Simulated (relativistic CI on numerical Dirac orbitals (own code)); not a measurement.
**Slater and spin-orbit integrals, Cn54+**

These numbers are calculated, not measured: Dirac-Coulomb-Breit CI, orbitals from a KLI potential per configuration, model QED (radiative potential, 1s self-energy scaled to tabulated hydrogen-like ionisation energies up to Z = 110 and extrapolated), unscaled Slater integrals (own radial code, finite nucleus).

Slater integrals F^k, G^k are unscaled and averaged over j, outside the closed core [Ar] 3d10; ζ comes from projecting the Hamiltonian with its Breit term on Σ l·s of the shell.

- 4s²4p⁶4d¹⁰4f¹²: F^2(4f,4f) = 445510, F^4(4f,4f) = 291710, F^6(4f,4f) = 213760, ζ(4f) = 88978 cm⁻¹; <r>(4f) = 0.2379, <r^2>(4f) = 0.06441 (bohr units).
- 4s²4p⁶4d⁹4f¹³: ζ(4d) = 420570, F^2(4d,4f) = 393100, F^4(4d,4f) = 254860, G^1(4d,4f) = 397500, G^3(4d,4f) = 275080, G^5(4d,4f) = 202360, ζ(4f) = 88516 cm⁻¹; <r>(4d) = 0.2552, <r^2>(4d) = 0.0747, <r>(4f) = 0.2381, <r^2>(4f) = 0.06454 (bohr units).
- 4s²4p⁶4d¹⁰4f¹¹5s: F^2(4f,4f) = 447800, F^4(4f,4f) = 293300, F^6(4f,4f) = 214960, ζ(4f) = 90031, G^3(4f,5s) = 65917 cm⁻¹; <r>(4f) = 0.2368, <r^2>(4f) = 0.06384, <r>(5s) = 0.4087, <r^2>(5s) = 0.1869 (bohr units).

Averages of the first 10 configurations, taken without configuration mixing, which lowers the lowest level and can move excited configurations by several eV; other configurations of the list can lie among them:

```tsv
Configuration	Parity	States	Average energy above the lowest level (eV)
4s²4p⁶4d¹⁰4f¹²	even	91	37.8
4s²4p⁶4d⁹4f¹³	odd	140	595.2
4s²4p⁶4d¹⁰4f¹¹5s	odd	728	511.3
4s²4p⁶4d⁸4f¹⁴	even	45	1156.9
4s²4p⁶4d¹⁰4f¹⁰5s²	even	1001	1002.4
4s²4p⁵4d¹⁰4f¹³	even	84	1313.0
4s²4p⁶4d¹⁰4f¹¹5p	even	2184	823.4
4s²4p⁶4d¹⁰4f¹⁰5s5p	odd	12012	1310.0
4s²4p⁶4d⁹4f¹²5s	even	1820	1064.3
4s²4p⁴4d¹⁰4f¹⁴	even	15	2589.6
```

The calculation behind this took 1.7 s on one thread (processor not recorded).
